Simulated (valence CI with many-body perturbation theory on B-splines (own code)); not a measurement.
**Which ion has this spectrum?**

A relativistic CI+MBPT calculation for an atom or ion with 41 electrons gives these levels (cm⁻¹):

```tsv
J	Parity	E	g
5/2	even	0	1.22
5/2	even	759575	1.31
7/2	even	815393	1.17
3/2	even	825048	1.11
11/2	even	826428	1.09
9/2	even	852817	1.13
5/2	even	872935	1.12
7/2	even	892051	1.05
1/2	even	897975	1.69
3/2	even	988719	0.81
5/2	even	1567561	1.35
7/2	even	1614674	1.21
11/2	even	1620503	1.09
9/2	even	1628332	1.14
```

The energies are calculated, and their last digits are not significant.

Q: Which is it?
A. No61+
B. Lr62+
C. Sg65+
D. Fm59+

A: B. Lr62+, ground level (4d3/2^4 4d5/2) J=5/2.

The run behind this needed 3.5 min on one thread of Arm Neoverse V1. The host was shared, so the time is rough.
